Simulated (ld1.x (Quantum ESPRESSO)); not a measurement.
## PBEsol TM dataset for Zn, scalar-relativistic all-electron reference.

ld1.x (Quantum ESPRESSO) 7.5 input, shortened:

```
&input
   title='Zn', zed=30., rel=1, dft='PBESOL', iswitch=3,
   config='[Ar] 3d10 4s2 4p0'
 /
 &inputp
   pseudotype=2, tm=.true., lloc=-2, rcloc=0.82,
   nlcc=.true.
 /
3
4S  1  0   2.00   0.00  2.04  2.04  0.0
3P  2  1   6.00   0.00  0.66  0.66  0.0
3D  3  2  10.00   0.00  0.92  0.92  0.0
 &test
   configts(1)='3p6 3d10 4s2 4p0'
 /
```

All-electron outer shells of the reference configuration (PBEsol, scalar-relativistic, ld1.x):

```json
{"shell": "2p", "level (eV)": "-1003.46", "outermost node (bohr)": "–", "outermost maximum (bohr)": "0.15"}
{"shell": "3s", "level (eV)": "-128.92", "outermost node (bohr)": "0.28", "outermost maximum (bohr)": "0.59"}
{"shell": "3p", "level (eV)": "-83.26", "outermost node (bohr)": "0.25", "outermost maximum (bohr)": "0.59"}
{"shell": "3d", "level (eV)": "-10.17", "outermost node (bohr)": "–", "outermost maximum (bohr)": "0.56"}
{"shell": "4s", "level (eV)": "-6.00", "outermost node (bohr)": "0.85", "outermost maximum (bohr)": "2.09"}
{"shell": "4p", "level (eV)": "-1.07", "outermost node (bohr)": "0.92", "outermost maximum (bohr)": "3.04"}
```

Calculated quality:

| Quantity | Value |
| --- | --- |
| Cutoffs needed | 260 Ry and over 300 Ry (the cutoffs (Ry, on a coarse ladder) from which the occupation-weighted sum of valence levels, in a spherical-Bessel basis at the reference potential, stays within 10 and 1 mRy of its value at 400 Ry) |
| Ghost test | ghost state, extra bound levels that the all-electron valence spectrum of the same l lacks: s at -87.1 eV; a true bound ghost makes a file unfit for plane-wave use (spherical-Bessel basis up to 400 Ry, 20 bohr box) |
| Largest excitation error | -77 meV (all-electron minus pseudo) for 3p5 3d10 4s2 4p0, out of 7 test configurations |

Generation and tests took about 1.7 s on one core of a shared server CPU.
